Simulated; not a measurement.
The gradient vanishes at this geometry of C2H5Si (point group Cs).

```xyz
8

C      1.7167    -0.4085     0.1919
Si     0.0676    -0.8392     0.4188
C     -1.3710     0.2670    -0.1238
H      2.5469    -1.0427     0.5023
H      1.9869     0.5405    -0.2829
H     -0.9450     1.1763    -0.5755
H     -2.0036    -0.2420    -0.8637
H     -1.9983     0.5486     0.7328
```
Charge 0, spin multiplicity 2.

Question: Is this stationary point a minimum or a saddle point for PBE/def2-TZVP, unrestricted? Give the evidence from the Hessian.

Answer: Minimum. Vibrational wavenumbers (cm⁻¹): 86, 211, 256, 599, 604, 639, 767, 787, 956, 1196, 1306, 1378 (the lowest ones). At this point <S²> = 0.76.
